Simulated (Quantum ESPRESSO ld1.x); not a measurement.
Fm62+, configuration [Kr] 4d2.

Calculated with ld1.x of Quantum ESPRESSO 7.5: Dirac Kohn-Sham, PBEsol, spin-unpolarised, spherical densities, point nucleus; open shells are shared between the two j in proportion to 2j + 1.

Energy parts (eV):
| part | energy |
|---|---|
| total | -863350 |
| kinetic | 1144101 |
| electron-nucleus | -2146546 |
| Hartree | 149992 |
| exchange-correlation | -10897 |

Orbitals (lengths in bohr, moments of r in powers of bohr; <r^-3> diverges for s and p1/2; r(90%) holds 90 % of the orbital's charge):
orbital  occ.  eigenvalue (eV)  <r^-3>  <1/r>  r(90%)
1s1/2       2          -146231       -  144.9  0.0224
2s1/2       2         -31191.8       -  37.38  0.0787
2p1/2       2         -30269.7       -  37.17  0.0676
2p3/2       4         -24407.5   48140  25.14  0.0827
3s1/2       2         -10676.7       -  13.61   0.189
3p1/2       2         -10274.1       -  13.46   0.181
3p3/2       4         -8850.67   12870  10.27   0.207
3d3/2       4         -8263.08    2310  10.14   0.184
3d5/2       6         -7986.72    1689  9.565   0.191
4s1/2       2         -5045.17       -  6.407   0.365
4p1/2       2         -4865.04       -  6.308   0.362
4p3/2       4         -4383.33    4562  5.194   0.400
4d3/2     0.8         -4122.87   825.1  5.073   0.388
4d5/2     1.2         -4028.06   592.2  4.866   0.398

The highest occupied level is 4d5/2 at -4028.1 eV. The density falls to 0.001 e/bohr^3 at r = 0.75 bohr. Summed over all electrons, <r^2> = 1.173 bohr^2, which gives a Langevin (diamagnetic) susceptibility term of -0.929 x 10^-6 cm^3/mol.

Cost: the run behind this took 0.67 s (wall time) on one thread (processor not recorded).
